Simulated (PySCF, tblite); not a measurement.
Isomers of C8H11FN2, one GFN2-xTB conformer each. Single-point energies are computed at PBE0/pcSseg-1 (PySCF, gas phase, no added dispersion term), electronic only.

Question: Rank them by PBE0/pcSseg-1 energy, lowest first (kJ/mol).
A. `c1c(cc(C(C)(C)C)nn1)F`
B. `[CH3:1][CH2:2][n:3]1[n:4][c:5]([F:6])[cH:7][c:8]1[CH:9]1[CH2:10][CH2:11]1` with C1–C2–N3–N4 -97°, C7–C8–C9–C10 -31°

Answer: A (0.0), B (15.6).

As drawn, the lower has a quaternary carbon, which the higher lacks; the higher has a three-membered ring, which the lower lacks. GFN2-xTB itself gives, in the same order: 23.8, 0.0. GFN2-xTB puts CCn1nc(F)cc1C1CC1 lowest instead.

Question: Which frontier levels, dipoles and rotational constants go with these structures?

Answer: 
```
             SMILES  HOMO (eV, PBE0/pcSseg-1)  LUMO (eV)  dipole (D)       A, B, C (MHz)
CC(C)(C)c1cc(F)cnn1                     -6.77      -1.45        2.93  2046, 770.9, 638.3
  CCn1nc(F)cc1C1CC1                     -6.67       0.44        4.54  1349, 949.8, 610.9
```

Question: What happens when harmonic zero-point energies from GFN2-xTB frequencies are added?

Answer: 
```tsv
SMILES	ZPE (kJ/mol)	electronic (kJ/mol)	with ZPE (kJ/mol)
CC(C)(C)c1cc(F)cnn1	463.3	0.0	0.0
CCn1nc(F)cc1C1CC1	468.8	15.6	21.1
```

The zero-point energies span 5.5 kJ/mol. The order is unchanged.

Question: As an exercise, what shares would exp(−E/RT) give at 1000 K from these electronic energies alone (no entropy, no degeneracies)?

Answer: RT = 8.314 kJ/mol: CC(C)(C)c1cc(F)cnn1 86.7 %, CCn1nc(F)cc1C1CC1 13.3 %.

Wall times with 22 atoms in the input, where recorded: PBE0/pcSseg-1 NMR shielding in PySCF (2 runs), 66 s to 2.8 min each. They ran on one thread of Intel Xeon Platinum 8488C (where recorded). Some hosts were shared with other jobs, which can slow a run.
